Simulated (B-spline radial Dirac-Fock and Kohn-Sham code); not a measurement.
## Pa⁴⁺: photoemission with 2860 eV photons

System: the Pa⁴⁺ ion, configuration [Rn] 5f1.

Calculated with a radial atomic solver, using a relativistic central-field model (Hartree-Slater potential of the initial state, Latter tail, multipole expansion of the photon field, Dirac-Fock thresholds). The asymmetry parameter β is from the dipole term alone. Kinetic energies are from the vacuum level. Open shells are spread statistically over j, without multiplet splitting.

```
  subshell  electrons  binding (eV)  kinetic (eV)  σ (kb)     β
   N1 (4s)          2        1438.0        1422.0    12.4  1.72
N2 (4p1/2)          2        1275.4        1584.6    14.6  1.51
N3 (4p3/2)          4        1058.2        1801.8    41.0  1.47
N4 (4d3/2)          4         797.8        2062.2    51.5  1.24
N5 (4d5/2)          6         757.8        2102.2       ?     ?
N6 (4f5/2)          6         413.7        2446.3    37.6  1.07
N7 (4f7/2)          8         403.7        2456.3    47.0  1.06
   O1 (5s)          2         358.4        2501.6    3.65  1.76
O2 (5p1/2)          2         293.6        2566.4    4.00  1.67
O3 (5p3/2)          4         243.5        2616.5    10.0  1.60
O4 (5d3/2)          4         145.2        2714.8    9.50  1.37
O5 (5d5/2)          6         137.7        2722.3    13.2  1.41
O6 (5f5/2)       0.43         43.16        2816.8   0.249  1.11
O7 (5f7/2)       0.57         42.46        2817.5   0.308  1.09
   P1 (6s)          2         90.25        2769.8   0.823  1.77
P2 (6p1/2)          2         68.71        2791.3   0.797  1.69
P3 (6p3/2)          4         59.14        2800.9    1.91  1.63
```

Problem. What are σ and β for N5 (4d5/2)?

Solution. σ = 72.5 kb, the largest of all subshells and 23 % of the total, and β = 1.32.
